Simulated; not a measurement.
Q: Charge is removed step by step from the 4p level of the rubidium ion Rb2+, starting from [Ar] 3d10 4s2 4p5. Code: a radial shooting solver on a logarithmic mesh with Libxc functionals. Model: scalar-relativistic Kohn-Sham, LDA (Slater exchange, Perdew-Wang correlation), spin-unpolarised, spherical densities, finite nucleus; Fermi nuclear charge, rms radius 4.2036 fm. At the starting occupation the eigenvalue is -33.894 eV. Estimate the energy to remove one whole electron from this level, the eigenvalue at the end, and how far E(n) bends from a straight line.

A: Delta-SCF 40.334 eV; final eigenvalue -46.934 eV; the deviation from the straight line is -1.630 eV at 0.5 electron removed, the largest on the grid computed. Slater's transition state (half an electron removed) gives 40.306 eV. Integrating minus the eigenvalue over the occupation (Janak's theorem) gives 40.342 eV. In this scalar-relativistic scheme the density is built from large components alone, so the theorem holds only approximately. The mean slope of the eigenvalue, de/dn, is 13.0 eV per electron. Ionisation energy of Rb2+ in the NIST Atomic Spectra Database: 39.247 eV (semi-empirical).

Beside tabulated values, note that spin-unpolarised runs miss the spin-polarisation part of the exchange energy of open shells.

Time and hardware: 11 timed runs behind this took 0.11 s of wall time each, on one thread (processor not recorded).
